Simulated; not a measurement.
Consider the formal exchange of groups at a B–C bond: `BC(=O)OC` + `CB[SiH2]O` → `BB[SiH2]O` + `COC(C)=O`.

Isolated molecules relaxed with PBE0-D4/def2-TZVP; ΔE leaves out vibrations. CCSD(T)/CBS adds triple-zeta CCSD(T) − MP2 to the extrapolated MP2 energy (def2 sets, frozen cores). Functionals use def2-TZVPP. Each species was taken in one conformer, which may not be the lowest. Close contacts that the SMILES don't draw, and that count in the energies: H···B 1.34 Å in `BB[SiH2]O`.

```
      level  ΔE (kJ/mol)
LDA (SPW92)        -59.2
  revPBE-D4        -18.4
```

Q: What does CCSD(T)/CBS give? (An estimate is asked.)

A: the program gave: -11.1 kJ/mol. The listed levels differ from it by -48.1, -7.3 kJ/mol.

Largest T1 diagnostic among the species: 0.018.

From BLYP to BHLYP (50 % exact exchange), in def2-TZVPP and without D4, ΔE moves by +8.7 kJ/mol. At CCSD(T), def2-SVP lies +15.3 kJ/mol from the extrapolated value and def2-TZVPP +5.0 kJ/mol. Leaving LDA and LC-ωPBE aside and taking each functional with its dispersion term where it has one, the values, not all of them listed here, spread over 46.6 kJ/mol, from PBE-D4 to BHLYP-D4. LDA lies −34.8 kJ/mol from PBE without D4.

CCSD(T)/CBS has its own doubt, a few kJ/mol and more with outer-core shells, so smaller differences from it don't rank the levels.

Wall times of runs on species here (10 to 11 atoms): revPBE-D4/def2-TZVPP single point (4 runs), 1.8 to 2.7 s each; PBE0-D4/def2-TZVP vibrational analysis (4 runs), 1.9 to 2.7 min each. They ran on 2 to 4 threads of various Arm Neoverse and Intel Xeon processors. The hosts were shared, and the program was a development build.
